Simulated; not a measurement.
Basis-set extrapolation for `CO[SiH2]OC` (PBE0-D4/def2-TZVP geometry, frozen core). Multiplicity 1, RHF reference.

|  | def2-TZVPP | def2-QZVPP |
| --- | --- | --- |
| HF | -519.236368 | -519.257478 |
| MP2 correlation | -0.945983 | -1.016313 |
| CCSD(T) correlation | -1.025466 | not run |

Energies in hartree. Use E(X) = E(∞) + A·exp(−7.88·√X) for Hartree–Fock and E(X) = E(∞) + B·X^(−2.97) for correlation, with X = 3 and 4, and add CCSD(T) minus MP2 of the smaller set to the MP2 limit.

Q: What is the CCSD(T) energy at the basis-set limit?

A: HF limit: -519.257478 + (-0.021110) × 0.13774 = -519.26039. MP2 limit: -1.016313 + (-0.070330) × 0.74074 = -1.06841. Higher-order term: -1.025466 − (-0.945983) = -0.07948. Total: -520.40828 hartree, 3.98 eV below CCSD(T)/def2-TZVPP.

Wall-clock time of a run on this molecule: PBE0-D4/def2-TZVP vibrational analysis, 3.4 min. It ran on 4 threads of Intel Xeon Platinum 8259CL. Shared host; development build.
